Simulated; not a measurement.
Values are calculated unless marked as measured or tabulated.
All-electron atom: Cm3+ in [Hg] 5f7 6p5 7s1 (not the ground configuration). Code: a radial shooting solver on a logarithmic mesh with Libxc functionals. Model: Dirac Kohn-Sham, LDA (Slater exchange, VWN5 correlation), spin-unpolarised, spherical densities, finite nucleus; open shells fill j = l - 1/2 first; Fermi nuclear charge, rms radius 5.8153 fm.

Normalised radial functions P(r) = r R(r) (large component), r in bohr:

| r | 6p3/2 | 5f7/2 |
|---|---|---|
| 0.002471 | 0.0074 | 0.0000 |
| 0.003961 | 0.0167 | 0.0000 |
| 0.0063 | 0.0355 | 0.0000 |
| 0.01002 | 0.0699 | 0.0001 |
| 0.01594 | 0.1218 | 0.0008 |
| 0.02555 | 0.1695 | 0.0042 |
| 0.04063 | 0.1387 | 0.0188 |
| 0.06462 | -0.0465 | 0.0717 |
| 0.1036 | -0.2357 | 0.2154 |
| 0.1648 | -0.0036 | 0.4337 |
| 0.2621 | 0.3310 | 0.4605 |
| 0.4168 | -0.1620 | -0.0505 |
| 0.6682 | -0.4110 | -0.7891 |
| 1.063 | 0.5223 | -0.9510 |
| 1.69 | 0.8876 | -0.5826 |
| 2.71 | 0.3586 | -0.1936 |
| 4.309 | 0.0392 | -0.0284 |
| 6.854 | 0.0006 | -0.0010 |

6p3/2: eigenvalue -50.205 eV, 4 radial nodes at r = 0.0591, 0.165, 0.377, 0.844 bohr, <r> = 1.70 bohr, 90 % of the charge inside 2.43 bohr. 5f7/2: eigenvalue -33.823 eV, 1 radial node at r = 0.404 bohr, <r> = 1.20 bohr, 90 % of the charge inside 1.90 bohr.

The run behind this took 0.22 s on one thread (processor not recorded).
